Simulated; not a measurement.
The numbers below are computed, except where a source is named.
Species: Fm11+. Configuration: [Hg] 5f7 6p2.

Code: a radial shooting solver on a logarithmic mesh with Libxc functionals. Model: Dirac Kohn-Sham, LDA (Slater exchange, Perdew-Wang correlation), spin-unpolarised, spherical densities, finite nucleus; open shells fill j = l - 1/2 first; Fermi nuclear charge, rms radius 5.89 fm (estimated from 0.836 A^(1/3) + 0.57 fm).

Energy parts (eV):
part                       energy
total                  -947816.78
kinetic                1219699.11
electron-nucleus      -2485493.63
Hartree                 332575.31
exchange-correlation    -14597.57

Orbitals (lengths in bohr, moments of r in powers of bohr):
orbital	occ.	eigenvalue (eV)	<r>	<r^2>	<1/r>
1s1/2	2	-142224.3	0.01202	0.0002054	143.3
2s1/2	2	-27597.15	0.04951	0.002980	36.99
2p1/2	2	-26745.41	0.03952	0.002006	37.08
2p3/2	4	-20905.46	0.05090	0.003161	25.11
3s1/2	2	-7285.719	0.1295	0.01937	13.31
3p1/2	2	-6885.210	0.1209	0.01720	13.25
3p3/2	4	-5510.611	0.1412	0.02322	10.07
3d3/2	4	-4875.914	0.1211	0.01723	9.976
3d5/2	6	-4611.562	0.1270	0.01880	9.395
4s1/2	2	-2078.381	0.2793	0.08825	5.717
4p1/2	2	-1891.189	0.2760	0.08691	5.617
4p3/2	4	-1517.440	0.3149	0.1126	4.523
4d3/2	4	-1220.511	0.3084	0.1095	4.353
4d5/2	6	-1154.098	0.3195	0.1173	4.148
4f5/2	6	-762.6034	0.3019	0.1059	3.912
4f7/2	8	-744.1299	0.3072	0.1095	3.835
5s1/2	2	-619.3406	0.5652	0.3573	2.611
5p1/2	2	-541.3244	0.5809	0.3790	2.504
5p3/2	4	-442.5671	0.6596	0.4880	2.089
5d3/2	4	-327.0914	0.7134	0.5760	1.886
5d5/2	6	-312.0502	0.7383	0.6165	1.806
6s1/2	2	-225.6845	1.139	1.438	1.203
6p1/2	2	-198.1379	1.210	1.625	1.122
5f5/2	6	-180.5235	0.8993	0.9321	1.434
5f7/2	1	-177.7608	0.9139	0.9619	1.408
6p3/2	0	-174.4391	1.354	2.032	0.9744
6d3/2	0	-136.0478	1.549	2.666	0.8448
6d5/2	0	-132.6085	1.589	2.804	0.8213
7s1/2	0	-115.7746	2.032	4.567	0.6650

The highest occupied level is 5f7/2 at -177.76 eV. Summed over all electrons, <r^2> = 25.93 bohr^2, which gives a Langevin (diamagnetic) susceptibility term of -20.5 x 10^-6 cm^3/mol. For comparison, the ionisation energy in NIST's Atomic Spectra Database is 209 eV (theoretical). In exact Kohn-Sham theory the highest level is minus the ionisation energy, but local and semilocal functionals leave it too shallow, through self-interaction and a potential that decays too fast; potentials with the right tail come closer.

Beside tabulated values, note that spin-unpolarised runs miss the spin-polarisation part of the exchange energy of open shells.

Cost: the run behind this took 3.9 s of wall time on one thread (processor not recorded).
